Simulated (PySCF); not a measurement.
Several orderings of computed values.

Species are written as SMILES; each is one conformer at its optimised geometry, gas phase, non-relativistic unless stated. Electronic properties by PySCF.

The conformers computed, where there is a choice (atom-mapped SMILES and torsion angles):
- `[F:1][C:2]([F:3])([F:4])[c:5]1[cH:6][o:7][c:8]([SiH3:9])[cH:10]1`: F1–C2–C5–C6 -50°
- `[CH2:1]=[C:2]([CH3:3])[CH2:4][N:5]([CH3:6])[SiH2:7][SH:8]`: C1–C2–C4–N5 117°, C2–C4–N5–C6 -66°, C4–N5–Si7–S8 28°, H–S8–Si7–N5 64°
- `[CH3:1][CH2:2][C:3](=[O:4])[Cl:5]`: C1–C2–C3–O4 0°
- `[CH3:1][N:2]([CH3:3])/[P:4]=[P:5]\[CH2:6][C:7]([F:8])([F:9])[F:10]`: C1–N2–P4–P5 59°, P4–P5–C6–C7 -120°, P5–C6–C7–F8 55°
- `[CH2:1]=[CH:2][C@@H:3]1[O:4][C:5](=[O:6])[C:7](=[O:8])[O:9][C@H:10]1[CH:11]=[CH2:12]`: C1–C2–C3–O4 133°, O9–C10–C11–C12 7°
- `[H]/[N:8]=[CH:7]\[C:4]([SiH2:3][S:2][CH3:1])([CH3:5])[CH3:6]`: C1–S2–Si3–C4 -178°, S2–Si3–C4–C5 -62°, Si3–C4–C7–N8 99°
- `[H]/[C:1]=[CH:2]\[C@@H:3]1[CH:4]=[C:5]1[C:6](=[CH2:7])[CH3:8]`: C1–C2–C3–C4 -150°, C4–C5–C6–C7 -179°
- `[CH2:1]=[C:2]([CH2:3][O:4][CH3:5])[C:6]1=[CH:7][C:8](=[O:9])[O:10][C:11]1=[O:12]`: C1–C2–C3–O4 -120°, C2–C3–O4–C5 179°, C1–C2–C6–C7 174°
- `[CH2:1]=[CH:2][C@@H:3]1[CH:4]=[CH:5][CH:6]=[CH:7][CH+:8]1`: C1–C2–C3–C4 -115°

The conformers of `C=C[C@H]1CCCCS1(=O)=O` and `C=C/C=N\N(C=C)CC(F)(F)F` aren't listed.

Problem. Rank by dipole moment, lowest first (PBE0/pcSseg-1 at GFN2-xTB geometries).
A. `C=C(C)CN(C)[SiH2]S`
B. `CN(C)/P=P\CC(F)(F)F`
C. `CCC(=O)Cl`
D. `FC(F)(c1cc([SiH3])oc1)F`

Solution. A (1.94 D), D (2.35 D), C (2.95 D), B (4.12 D).

Problem. Give the two extremes of that set in atomic units.

Solution. `C=C(C)CN(C)[SiH2]S`: 0.76 au; `CN(C)/P=P\CC(F)(F)F`: 1.62 au.

Problem. Rank by HOMO–LUMO gap, lowest first (PBE0/pcSseg-1 at GFN2-xTB geometries).
A. `[H]/N=C\C(C)(C)[SiH2]SC`
B. `C=C[C@H]1CCCCS1(=O)=O`
C. `CCC(=O)Cl`
D. `C=C/C=N\N(C=C)CC(F)(F)F`
E. `C=C(C)CN(C)[SiH2]S`
F. `C=C[C@@H]1OC(=O)C(=O)O[C@H]1C=C`

Solution. D (4.69 eV), F (6.19 eV), A (6.53 eV), E (7.03 eV), B (7.22 eV), C (7.62 eV).

Problem. Rank by smallest rotational constant, highest first (GFN2-xTB).
A. `[H]/[C]=C\[C@@H]1C=C1C(=C)C` [radical]
B. `CCC(=O)Cl`
C. `O=C1C=C(C(=C)COC)C(O1)=O`
D. `C1=C[CH+][C@H](C=C)C=C1`
E. `C=C(C)CN(C)[SiH2]S`

Solution. B (1.955 GHz), D (1.241 GHz), A (1.028 GHz), E (0.740 GHz), C (0.469 GHz).

Problem. Rank by HOMO energy, highest first (PBE0/pcSseg-1 at GFN2-xTB geometries).
A. `CC(=C)CN([SiH2]S)C`
B. `CN(C)/P=P\CC(F)(F)F`
C. `C=C[C@H]1CCCCS1(=O)=O`
D. `[H]/N=C\C(C)(C)[SiH2]SC`
E. `C=C[C@@H]1C=CC=C[CH+]1`

Solution. B (-6.33 eV), A (-6.63 eV), D (-6.95 eV), C (-7.59 eV), E (-12.26 eV).

Problem. Give the two extremes of that set in hartree.

Solution. `C=C[C@@H]1C=CC=C[CH+]1`: -0.451 Eh; `CN(C)/P=P\CC(F)(F)F`: -0.233 Eh.

Cost: 11 timed runs behind this (inputs of 10 to 22 atoms) took 8.4 s to 3.3 min of wall time each (median 59 s), on one thread of various Arm Neoverse and Intel Xeon processors (where recorded). Some hosts were shared with other jobs, which can slow a run.
